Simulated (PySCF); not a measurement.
Level of theory: PBE-D3(BJ)/def2-TZVP // r2SCAN-D4/def2-TZVP run with PySCF 2.14.0. Gas-phase values, no solvent. One relaxed conformer stands for a flexible species; it need not be the lowest. Delta-SCF ions had no search for a lower state. Excitations are Tamm–Dancoff values on a coarser integration grid. The basis has no diffuse functions, so Rydberg states are missing or too high.

Reference species (SMILES): `[SiH2]1[SiH2][SiH2][Si]1=[SiH2]` (neutral, multiplicity 1).

- vertical ionisation energy (Delta-SCF): 7.66 eV
- brightest of the four lowest singlets (TDA): 3.54 eV
- HOMO–LUMO gap: 2.18 eV
- HOMO: -5.39 eV

Changed species: `[SiH]1=[Si]([SiH2][SiH3])[SiH2]1` (Si–Si–Si–Si torsion 94°).

Task: What does the change do to the vertical ionisation energy (Delta-SCF), brightest of the four lowest singlets (TDA), HOMO–LUMO gap and HOMO?

Result: the vertical ionisation energy (Delta-SCF) drops by 0.05 eV, to 7.61 eV; the brightest of the four lowest singlets (TDA) decreases by 0.21 eV, to 3.33 eV; the HOMO–LUMO gap increases by 0.33 eV, to 2.51 eV; the HOMO rises by 0.12 eV, to -5.27 eV.
